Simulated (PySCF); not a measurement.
Al(Cl)2(Me)(NH3) (CH6AlCl2N), SMILES N.[CH3][Al]([Cl])[Cl] (of its parts, which are bonded in the computed structure), neutral, multiplicity 1.

Coordinates come from a PBE0-D3(BJ)/def2-SVP optimisation. The structure was generated by enumeration; whether it is a known compound was not checked.

Calculation: IEF-PCM-ωB97X/def2-SVP in PySCF.

The values are the electrostatic part of the solvation free energy, E(continuum) − E(gas) at the gas-phase geometry, in a cavity of scaled van der Waals radii (PySCF's table); cavitation and dispersion terms are not included. A continuum can't describe solvent molecules that bind to the metal. In vacuum the orbital gap is 12.54 eV. The dipole moment in vacuum is 6.23 D.

Computed values in water (ε = 78.36), acetonitrile (ε = 35.69), dimethylsulfoxide (ε = 46.83):
```csv
solvent,ε,ΔG(elec) (kcal/mol),dipole (D),gap (eV)
water,78.36,-15.0,7.51,13.39
acetonitrile,35.69,-14.6,7.48,13.39
dimethylsulfoxide,46.83,-14.8,7.50,13.39
```
